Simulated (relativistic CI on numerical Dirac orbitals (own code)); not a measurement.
## Energy levels of Db CII

Calculated at this level of theory: Dirac-Coulomb-Breit CI, orbitals from a KLI potential per configuration, model QED (radiative potential, 1s self-energy scaled to tabulated hydrogen-like ionisation energies), unscaled Slater integrals (own radial code, finite nucleus).

CI space (outside the closed core 1s2): 2s2, 2s 2p, 2p2, 2p 3s, 2p 3p, 2s 3s, 2s 3p, 2s 3d, 2s 4s, 2s 4p, 2s 4d, 2s 4f, 2s 5s, 2s 5p, 3s2, 2s 5d, 2s 5f, 2s 5g, 3s 3p, 3p2. Levels of other configurations are missing.

```tsv
No.	Configuration	Term	J	E (eV)	%	Next component (%)	Landé g	jj configuration (%)
1	2s2	1S	0	0.0	99	1 2p2 3P		closed (99)
2	2s 2p	3P°	0	316.7	100			2s 2p1/2 (100)
3	2s 2p	3P°	1	357.6	68	32 1P°	1.220	2s 2p1/2 (100)
4	2p2	3P	0	873.0	66	32 1S		2p1/2^2 (99)
5	2s 2p	3P°	2	8411.4	100		1.413	2s 2p3/2 (100)
6	2s 2p	1P°	1	8563.0	68	32 3P°	1.095	2s 2p3/2 (100)
7	2p2	3P	1	8881.5	100		1.434	2p1/2 2p3/2 (100)
8	2p2	1D	2	8893.3	66	34 3P	1.081	2p1/2 2p3/2 (100)
9	2p2	3P	2	17018.0	66	34 1D	1.254	2p3/2^2 (100)
10	2p2	1S	0	17130.8	67	33 3P		2p3/2^2 (100)
11	2s 3s	3S	1	26309.7	100		1.917	2s 3s (100)
12	2s 3s	1S	0	26379.8	99	1 2p 3p 3P		2s 3s (99)
13	2s 3p	3P°	1	26444.3	66	33 1P°	1.249	2s 3p1/2 (99)
14	2s 3p	3P°	0	26451.6	100			2s 3p1/2 (100)
15	2p 3s	3P°	0	26686.3	100			2p1/2 3s (100)
16	2p 3s	3P°	1	26689.3	66	33 1P°	1.250	2p1/2 3s (99)
17	2p 3p	3D	1	26754.6	74	22 1P	0.581	2p1/2 3p1/2 (100)
18	2p 3p	3P	0	26870.3	66	33 1S		2p1/2 3p1/2 (99)
19	2s 3p	3P°	2	28855.2	100		1.445	2s 3p3/2 (100)
20	2s 3p	1P°	1	28867.9	67	33 3P°	1.153	2s 3p3/2 (100)
21	2s 3d	3D	1	28901.6	100		0.487	2s 3d3/2 (100)
22	2s 3d	3D	2	28904.0	62	37 1D	1.049	2s 3d3/2 (100)
23	2p 3p	3D	2	29207.0	50	33 1D	1.110	2p1/2 3p3/2 (99)
24	2p 3p	3P	1	29210.2	50	30 3S	1.486	2p1/2 3p3/2 (100)
25	2s 3d	3D	3	29435.5	100		1.287	2s 3d5/2 (100)
26	2s 3d	1D	2	29460.4	62	38 3D	1.046	2s 3d5/2 (100)
27	2p 3s	3P°	2	34862.8	100		1.430	2p3/2 3s (100)
28	2p 3s	1P°	1	34878.3	67	33 3P°	1.081	2p3/2 3s (100)
29	2p 3p	3D	2	34975.2	49	33 1D	1.097	2p3/2 3p1/2 (100)
30	2p 3p	3P	1	34975.9	50	29 3S	1.419	2p3/2 3p1/2 (99)
31	2s 4s	3S	1	35103.5	99		1.923	2s 4s (99)
32	2s 4s	1S	0	35126.6	100			2s 4s (100)
33	2s 4p	3P°	1	35154.0	67	33 1P°	1.261	2s 4p1/2 (100)
34	2s 4p	3P°	0	35155.8	100			2s 4p1/2 (100)
35	2s 4p	3P°	2	36150.7	100		1.456	2s 4p3/2 (100)
36	2s 4p	1P°	1	36155.2	67	33 3P°	1.172	2s 4p3/2 (100)
37	2s 4d	3D	1	36168.6	100		0.505	2s 4d3/2 (100)
38	2s 4d	3D	2	36169.9	62	38 1D	1.059	2s 4d3/2 (100)
39	2s 4d	3D	3	36397.2	100		1.299	2s 4d5/2 (100)
40	2s 4d	1D	2	36406.2	62	38 3D	1.062	2s 4d5/2 (100)
41	2s 4f	3F°	3	36407.3	58	42 1F°	1.013	2s 4f5/2 (100)
42	2s 4f	3F°	2	36409.0	100		0.665	2s 4f5/2 (100)
43	2s 4f	3F°	4	36514.1	100		1.220	2s 4f7/2 (100)
44	2s 4f	1F°	3	36516.5	58	42 3F°	1.030	2s 4f7/2 (100)
45	2p 3p	3D	3	37362.9	100		1.278	2p3/2 3p3/2 (100)
46	2p 3p	1P	1	37365.5	55	37 3S	1.281	2p3/2 3p3/2 (100)
47	2p 3p	3P	2	37416.0	66	34 1D	1.276	2p3/2 3p3/2 (100)
48	2p 3p	1S	0	37465.0	67	33 3P		2p3/2 3p3/2 (100)
49	2s 5s	3S	1	39001.3	100		1.934	2s 5s (100)
50	2s 5s	1S	0	39013.0	100			2s 5s (100)
51	2s 5p	3P°	1	39026.2	67	33 1P°	1.266	2s 5p1/2 (100)
52	2s 5p	3P°	0	39027.2	100			2s 5p1/2 (100)
53	2s 5p	3P°	2	39527.5	100		1.462	2s 5p3/2 (100)
54	2s 5p	1P°	1	39529.4	67	33 3P°	1.181	2s 5p3/2 (100)
55	2s 5d	3D	1	39536.3	100		0.514	2s 5d3/2 (100)
56	2s 5d	3D	2	39537.0	62	38 1D	1.064	2s 5d3/2 (100)
57	2s 5d	3D	3	39653.7	100		1.304	2s 5d5/2 (100)
58	2s 5d	1D	2	39658.0	62	38 3D	1.070	2s 5d5/2 (100)
59	2s 5f	3F°	3	39658.7	58	42 1F°	1.018	2s 5f5/2 (100)
60	2s 5f	3F°	2	39659.5	100		0.672	2s 5f5/2 (100)
61	2s 5f	3F°	4	39713.7	100		1.226	2s 5f7/2 (100)
62	2s 5g	3G	4	39714.4	56	44 1G	1.003	2s 5g7/2 (100)
63	2s 5g	3G	3	39715.1	100		0.752	2s 5g7/2 (100)
64	2s 5f	1F°	3	39715.1	58	42 3F°	1.037	2s 5f7/2 (100)
65	2s 5g	3G	5	39746.7	100		1.178	2s 5g9/2 (100)
66	2s 5g	1G	4	39747.3	56	44 3G	1.022	2s 5g9/2 (100)
```

Energies count from the lowest computed level; ° marks odd parity. Filled j subshells are mostly left out of the jj labels.

The mean weight of the leading LS term, summed over parents, in these 66 levels is 80 %, and that of the leading jj configuration (from the same eigenvectors) 100 %, so jj coupling describes them better and the LS labels are nominal.

At this charge energies of transitions that change n are usually good to better than 1 %, and those within a shell (Δn = 0) to a few per cent.

LS names give the leading component of a level, which can be under half, so a name can repeat, a term be missing and a line seem to break the LS rules.

The run behind this took 0.94 s of wall time on one thread (processor not recorded).
